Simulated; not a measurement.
Species: Ac4+. Configuration: [Xe] 4f14 5d9.75 6s2 6p5.25 (fractional occupations, a model configuration).

All-electron calculation, scalar-relativistic Kohn-Sham, PBEsol, spin-polarised, spherical densities, point nucleus; open shells are filled with parallel spins first (spin-orbit coupling, left out, can overturn this in heavy ions). Program: a radial shooting solver on a logarithmic mesh with Libxc functionals.

Energy parts (eV):
part                       energy
total                  -699166.05
kinetic                 812356.80
electron-nucleus      -1758596.67
Hartree                 258971.23
exchange-correlation    -11897.41

Orbitals (lengths in bohr, moments of r in powers of bohr; <r^-3> diverges for s and p1/2):
| orbital | occ. | eigenvalue (eV) | <r^-3> | <r> |
|---|---|---|---|---|
| 1s up | 1 | -107127.5 | - | 0.01432 |
| 1s down | 1 | -107127.4 | - | 0.01432 |
| 2s up | 1 | -19807.64 | - | 0.06017 |
| 2s down | 1 | -19807.58 | - | 0.06017 |
| 2p up | 3 | -16633.30 | 41320 | 0.05563 |
| 2p down | 3 | -16633.23 | 41320 | 0.05563 |
| 3s up | 1 | -4967.478 | - | 0.1552 |
| 3s down | 1 | -4967.438 | - | 0.1552 |
| 3p up | 3 | -4079.002 | 9893 | 0.1588 |
| 3p down | 3 | -4078.958 | 9893 | 0.1588 |
| 3d up | 5 | -3270.567 | 1131 | 0.1442 |
| 3d down | 5 | -3270.513 | 1131 | 0.1442 |
| 4s up | 1 | -1262.092 | - | 0.3377 |
| 4s down | 1 | -1262.020 | - | 0.3377 |
| 4p up | 3 | -971.6032 | 2553 | 0.3626 |
| 4p down | 3 | -971.5308 | 2553 | 0.3626 |
| 4d up | 5 | -666.5735 | 263.8 | 0.3774 |
| 4d down | 5 | -666.4913 | 263.8 | 0.3774 |
| 4f up | 7 | -338.3229 | 57.71 | 0.3786 |
| 4f down | 7 | -338.2330 | 57.72 | 0.3786 |
| 5s up | 1 | -299.9069 | - | 0.7131 |
| 5s down | 1 | -299.6280 | - | 0.7130 |
| 5p up | 3 | -212.0141 | 575.5 | 0.8031 |
| 5p down | 3 | -211.7094 | 575.8 | 0.8029 |
| 5d up | 5 | -116.6639 | 47.18 | 0.9555 |
| 5d down | 4.75 | -116.3094 | 47.26 | 0.9547 |
| 5f up | 0 | -33.8558 | 4.188 | 1.547 |
| 5f down | 0 | -33.3246 | 4.215 | 1.546 |
| 6s up | 1 | -75.2916 | - | 1.560 |
| 6s down | 1 | -74.6747 | - | 1.559 |
| 6p up | 3 | -53.3373 | 102.9 | 1.857 |
| 6p down | 2.25 | -52.6925 | 102.8 | 1.860 |
| 6d up | 0 | -30.8565 | 6.597 | 2.491 |
| 6d down | 0 | -30.3592 | 6.446 | 2.509 |
| 7s up | 0 | -28.4796 | - | 3.210 |
| 7s down | 0 | -28.2128 | - | 3.226 |

The highest occupied level is 6p down at -52.693 eV. The density falls to 0.001 e/bohr^3 at r = 3.52 bohr. Summed over all electrons, <r^2> = 46.86 bohr^2, which gives a Langevin (diamagnetic) susceptibility term of -37.1 x 10^-6 cm^3/mol. Spin moment in Bohr magnetons: 1.

The calculation behind this took 0.27 s of wall time on one thread (processor not recorded).
